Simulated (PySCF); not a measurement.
The PySCF input:
```python
from pyscf import gto, scf, mcscf
import numpy

mol = gto.Mole()
mol.atom = '''
    B    -0.609581   -0.589663   -0.667836
    H    -0.423362   -1.753744   -0.557983
    H    -2.203290   -0.133978   -0.662682
    C     0.337353    0.177482   -1.718720
    H     0.230220    1.263498   -1.686187
    H     0.074307   -0.128476   -2.729543
    H     1.397794   -0.049508   -1.592601
    S     0.008106    0.092068    1.190570
    H     1.318470   -0.044893    0.967477
    H     0.044611    1.387636    0.865371
'''
mol.basis = 'sto-3g'
mol.charge = 0
mol.spin = 0
mol.verbose = 3
mol.build()

mf = scf.RHF(mol)
mf.kernel()
mc = mcscf.CASSCF(mf, 4, 6)
mc.fix_spin_(ss=0.0)
mc = mc.state_average_([0.5, 0.5])
mc.kernel()
```

### Question
What is the computed number of basis functions (SA2-CASSCF(6,4)/STO-3G in PySCF)?

### Answer
26

### Question
Predict the SCF-reference HOMO energy from SA2-CASSCF(6,4)/STO-3G.

### Answer
-7.78 eV

### Question
Give the SCF-reference Mulliken (on the basis functions themselves) charges in atom order at the level SA2-CASSCF(6,4)/STO-3G.

### Answer
B1 0.12, H2 -0.11, H3 -0.18, C4 -0.29, H5 0.03, H6 0.05, H7 0.02, S8 0.28, H9 0.03, H10 0.04

### Question
What is the computed SCF-reference dipole moment (SA2-CASSCF(6,4)/STO-3G)?

### Answer
4.63 D

### Question
What nuclear repulsion energy does SA2-CASSCF(6,4)/STO-3G give?

### Answer
101.0277 Eh

### Question
Predict the SCF-reference HOMO-LUMO gap from SA2-CASSCF(6,4)/STO-3G.

### Answer
17.81 eV
